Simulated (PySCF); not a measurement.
Compound: C5H10BNO.
Bonds: C1–C2, C2–C3 (triple), C3–B4, B4–N5, B4–O6, O6–C7, C7–C8. Hydrogens: H9, H10, H11 on C1; H12, H13 on N5; H14, H15 on C7; H16, H17, H18 on C8.

Level: PBE0/def2-SVPD in PySCF, non-relativistic, on one gas-phase PBE0-D3(BJ)/def2-SVP geometry that isn't relaxed in the solvent. The solvent is an IEF-PCM continuum (van der Waals radii × 1.2). The model holds no explicit solvent molecules, cavitation or dispersion.

Gas phase at PBE0/def2-SVPD: HOMO -7.27 eV, LUMO 0.07 eV, dipole 1.45 D.

**Question.** What does the continuum do to the energy, the frontier levels and the dipole at PBE0/def2-SVPD in dichloromethane and acetone?

**Answer.** 
```tsv
solvent	ε	E(solvent) − E(gas) (kcal/mol)	polarisation term (kcal/mol)	distortion of the solute (kcal/mol)	HOMO (eV)	LUMO (eV)	dipole (D)
dichloromethane	8.93	-5.05	-5.65	0.60	-7.38	-0.05	1.88
acetone	20.49	-5.63	-6.39	0.76	-7.40	-0.08	1.93
```

The first energy column is the sum of the next two and covers electrostatics alone. From dichloromethane to acetone the lowering changes by a factor 1.12, Onsager's factor (ε − 1)/(2ε + 1) by 1.10 and ε itself by 2.3.

**Question.** Which radius a makes the point-dipole formula ΔE = −[(ε − 1)/(2ε + 1)]·μ²/a³ give the value in acetone, with the gas-phase dipole?

**Answer.** μ = 0.572 au and |ΔE| = 0.00898 Eh give a = 1.36 Å; the farthest nucleus lies 3.93 Å from the centroid of the nuclei, so such a sphere wouldn't even hold the nuclei. The formula assumes a rigid point dipole at the centre of a sphere.

**Question.** How does the static polarisability (PBE0/def2-SVPD, frozen core, with the continuum's full static response) change?

**Answer.** 
| medium | isotropic (au) | principal values (au) | ⟨r²⟩ of the electrons (bohr²) |
| --- | --- | --- | --- |
| gas | 88.5 | 66.9, 87.7, 111.0 | 1337.5 |
| dichloromethane | 111.6 | 87.1, 108.0, 139.6 | 1334.9 |
| acetone | 114.8 | 90.5, 110.7, 143.3 | 1334.6 |

The isotropic value in acetone is 1.30 times the gas-phase one; no cavity-field correction is applied. ⟨r²⟩ is taken about the centre of nuclear charge.

Conformer computed: `[CH3:1][C:2]#[C:3][B:4]([NH2:5])[O:6][CH2:7][CH3:8]`: C3–B4–O6–C7 -3°, B4–O6–C7–C8 -88°, H–N5–B4–C3 180°, H–N5–B4–C3 -1°.

Time and hardware: 3 timed runs behind this (TDDFT PBE0/def2-SVPD; inputs of 18 atoms) took 46 to 57 s of wall time each, on one thread of Intel Xeon Platinum 8488C. The hosts were shared with other jobs.
